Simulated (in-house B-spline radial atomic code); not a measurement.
Checks on a self-consistent run for Fr LI (Fr50+), [Kr] 4d1. Method: Dirac-Hartree-Fock, average of configuration, Fermi nucleus of rms radius 5.6951 fm. Calculated with a radial B-spline atomic code at the basis-set limit.

```csv
orbital,q,ε (Eh),<1/r>,<r²>,small-component weight
1s1/2,2,-3838.48828,111.256,0.000305686,0.11185
2s1/2,2,-786.20247,27.8497,0.00453252,0.026148
2p1/2,2,-759.32926,27.7517,0.00316599,0.026211
2p3/2,4,-652.13942,21.3766,0.0043283,0.022663
3s1/2,2,-265.25326,10.3492,0.0284859,0.0091607
3p1/2,2,-253.38722,10.2412,0.0257069,0.0090835
3p3/2,4,-227.98091,8.58302,0.0313378,0.0081167
3d3/2,4,-209.32225,8.43088,0.0236616,0.0078992
3d5/2,6,-204.03897,8.07753,0.0251639,0.0076442
4s1/2,2,-123.58863,4.8759,0.11416,0.0039286
4p1/2,2,-117.95513,4.79375,0.11194,0.0038516
4p3/2,4,-109.71046,4.23323,0.129083,0.0035468
4d3/2,0.4,-102.05097,4.12628,0.120443,0.003413
4d5/2,0.6,-100.35065,4.00511,0.125194,0.0033347
```

Electron-electron repulsion V_ee = 4087.9023 hartree.

**Question.** What total energy follows from the eigenvalues?

**Answer.** The eigenvalues count the repulsion twice, so E = Σqε - V_ee = -18410.285 - 4087.902 = -22498.188 hartree; the run printed -22498.188.

**Question.** Does the Dirac virial theorem hold?

**Answer.** For a point nucleus E = -2c²Σq·w, with w the small-component weight. Here Σq·w = 0.59861 and c = 137.0360, so the ratio E/(-2c²Σq·w) is 1.000701; the finite nucleus accounts for the departure from 1.

**Question.** What diamagnetic shielding (Lamb formula) and susceptibility (Langevin formula) do the radii give?

**Answer.** σ = (α²/3)Σq<1/r> = 617.249/(3·137.036²) = 10956 ppm, and χ = -0.79199×10⁻⁶·Σq<r²> = -1.271×10⁻⁶ cm³/mol with Σq<r²> = 1.6045 bohr². Both are non-relativistic formulas without the paramagnetism of open shells; for so heavy an element the full relativistic shielding is larger by tens of per cent and can be twice as large.

A run of the calculation behind this took 0.71 s of wall time on one thread (processor not recorded).
